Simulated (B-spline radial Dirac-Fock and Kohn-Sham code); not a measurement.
**Core and valence levels of Sg¹⁵⁺**

System: Sg¹⁵⁺ in the configuration 1s2 2s2 2p6 3s2 3p6 3d10 4s2 4p6 4d10 4f14 5s2 5p6 5d10 5f5 6s2 6p6 (tabulated as the ground configuration, which this calculation does not bear out); nuclear rms radius 5.9666 fm (A = 269).

The run's input, task.json:

```json
{"items": [{
  "Z": 106,
  "q": 15,
  "cfg": [[1, 0, 2], [2, 0, 2], [2, 1, 6], [3, 0, 2], [3, 1, 6], [3, 2, 10], [4, 0, 2], [4, 1, 6], [4, 2, 10], [4, 3, 14], [5, 0, 2], [5, 1, 6], [5, 2, 10], [5, 3, 5], [6, 0, 2], [6, 1, 6]],
  "A": 269,
  "rrms": 5.9666,
  "do": ["binding"]
}]}
```

Run with: `python xray_run.py task.json out`

The computed values come from a radial finite-basis atomic code: ΔSCF Dirac-Fock with Breit, self-energy and vacuum polarisation, finite nucleus, configuration average. Electron correlation is not included. Energies are counted from the vacuum level.

All terms are in eV, carry their sign (relaxation lowers the binding energy) and add up to the binding energy; ⟨r⟩ is the mean radius of the orbital in the initial state.

```tsv
subshell	−ε (Koopmans)	relaxation	Gaunt	retardation	QED	binding energy	⟨r⟩ (bohr)
K	166421.1	-114.13	-886.27	86.32	-429.27	165077.8	0.011
L1	33417.9	-64.81	-117.87	9.83	-78.47	33166.6	0.045
L2	32397.5	-72.13	-195.31	15.62	-12.76	32132.9	0.035
L3	24422.2	-62.10	-112.10	29.11	-11.43	24265.7	0.048
M1	9156.3	-34.57	-25.10	2.27	-18.08	9080.8	0.118
M2	8682.2	-36.66	-40.55	2.50	-3.45	8604.0	0.109
M3	6763.0	-31.30	-22.68	6.20	-3.28	6711.9	0.131
M4	6037.6	-35.60	-17.54	1.82	1.12	5987.4	0.112
M5	5690.1	-33.99	-12.46	1.98	0.33	5646.0	0.118
N1	2817.9	-14.45	-6.36	0.59	-5.03	2792.7	0.252
N2	2592.4	-14.83	-10.32	0.59	-0.82	2567.0	0.249
N3	2051.0	-12.19	-5.17	1.60	-0.82	2034.4	0.288
N4	1700.2	-12.79	-3.30	0.28	0.37	1684.8	0.281
N5	1607.4	-12.09	-2.01	0.34	0.16	1593.8	0.292
N6	1146.5	-13.53	-0.35	-0.12	0.40	1132.9	0.272
N7	1120.2	-13.15	0.25	-0.11	0.30	1107.5	0.278
O1	942.8	-4.53	-1.66	0.14	-1.41	935.3	0.504
O2	842.3	-4.41	-2.64	0.13	-0.18	835.2	0.514
O3	690.4	-3.33	-1.21	0.42	-0.19	686.1	0.588
O4	538.1	-3.04	-0.59	0.04	0.13	534.6	0.624
O5	514.4	-2.79	-0.28	0.06	0.08	511.5	0.645
O6,7	338.5	-2.11	0.20	-0.04	0.10	336.7	0.736
P1	378.1	-0.73	-0.48	0.04	-0.42	376.5	0.969
P2	335.5	-0.72	-0.73	0.03	-0.05	334.0	1.011
P3	291.4	-0.47	-0.33	0.12	-0.05	290.7	1.141
```

For the deepest level, K (1s), the Breit terms make up -0.485 % of the binding energy, QED -0.260 % and orbital relaxation -0.069 %.

Spin-orbit splittings: 2p 7867.2 eV, 3p 1892.1 eV, 3d 341.5 eV, 4p 532.6 eV, 4d 91.00 eV, 4f 25.44 eV, 5p 149.1 eV, 5d 23.11 eV.
